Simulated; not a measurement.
Consider the redistribution: `B[SiH](F)F` + `C[O][Ta]([OH])([OH])([F])[F]` → `CB[SiH](F)F` + `[OH][Ta]([OH])([OH])([F])[F]`.

Calculated with an electronic-structure code (gas phase, PBE0-D4/def2-TZVP geometries, no zero-point term in ΔE). CBS: MP2 limit from def2 TZ/QZ plus the TZ coupled-cluster correction, frozen cores. Functionals use def2-TZVPP. Elements past krypton have def2 core potentials. For Ta outer-core shells are correlated without core-valence functions, which leaves a few kJ/mol of doubt a bond. Each species was taken in one conformer, which may not be the lowest.

`B[SiH](F)F`:

Z-matrix (Å, degrees):
```
Si
F 1 1.594
F 1 1.594 2 106.1
B 1 2.012 2 111.5 3 121.5
H 1 1.486 2 107.5 3 -114.7
H 4 1.194 1 120.9 2 -150.9
H 4 1.194 1 120.9 2 32.7
```

`C[O][Ta]([OH])([OH])([F])[F]`:

Cartesian coordinates in Å:
```
C 1.715 0.457 -1.382
O 0.529 0.312 -0.673
Ta -0.946 -0.008 0.408
O -0.832 -1.889 0.106
O -0.072 0.751 1.926
F -2.124 1.037 -0.615
F -2.405 -0.406 1.594
H 2.063 -0.521 -1.726
H 2.479 0.902 -0.738
H 1.555 1.105 -2.248
H -1.441 -2.465 0.575
H -0.522 0.724 2.774
```

`CB[SiH](F)F`:

Cartesian coordinates in Å:
```
C 0.365 -1.508 -0.270
B 0.312 -0.016 -0.670
Si -0.578 1.401 0.460
F -1.272 0.765 1.752
F 0.529 2.417 1.003
H 1.323 -1.563 0.282
H -0.400 -1.846 0.430
H 0.469 -2.208 -1.101
H 0.873 0.349 -1.666
H -1.621 2.208 -0.222
```

`[OH][Ta]([OH])([OH])([F])[F]`:

Cartesian coordinates in Å:
```
O 1.570 0.655 -0.511
Ta -0.227 0.158 -0.126
O -0.140 0.880 1.594
O -0.585 -1.589 0.538
F -1.641 1.260 -0.674
F -0.256 -0.630 -1.874
H 1.957 0.400 -1.353
H -0.023 1.186 2.488
H -0.655 -2.321 -0.081
```

```json
{"level": "ωB97X-V", "ΔE (kJ/mol)": "-88.4"}
{"level": "PBE", "ΔE (kJ/mol)": "-94.1"}
{"level": "CCSD/def2-TZVPP", "ΔE (kJ/mol)": "-84.6"}
{"level": "SCS-MP2/def2-QZVPP", "ΔE (kJ/mol)": "-84.8"}
```

Problem. What does CCSD(T)/CBS give? (Estimate.)

Solution. The program gave: -90.5 kJ/mol. The listed levels differ from it by 2.1, -3.6, 5.9, 5.7 kJ/mol.

Largest T1 diagnostic among the species: 0.018.

In def2-TZVPP, CCSD(T) changes the Hartree–Fock value by −10.4 kJ/mol (the triples alone add −0.2 kJ/mol) and MP2 changes it by −14.8 kJ/mol.

CCSD(T)/CBS has its own doubt, a few kJ/mol and more with outer-core shells, so smaller differences from it don't rank the levels.

Wall-clock times of runs on species here (7 to 12 atoms): PBE0-D4/def2-TZVPP single point (4 runs), 2 to 6 s each on 2 to 4 threads, plus one NVIDIA H100 GPU for one of the runs; MP2/def2-QZVPP single point (4 runs), 3.5 to 16 s each on 2 to 4 threads, plus one NVIDIA H100 GPU for 2 of the runs; CCSD(T)/def2-TZVPP single point (4 runs), 7.5 s to 1.8 min each on 2 to 4 threads, plus one NVIDIA H100 GPU for 2 of the runs; PBE0-D4/def2-TZVP vibrational analysis, 64 s on 2 threads. They ran on AMD EPYC 7R13 or Arm Neoverse V1. The hosts and some GPUs were shared, so the times are rough. The program was a development build.
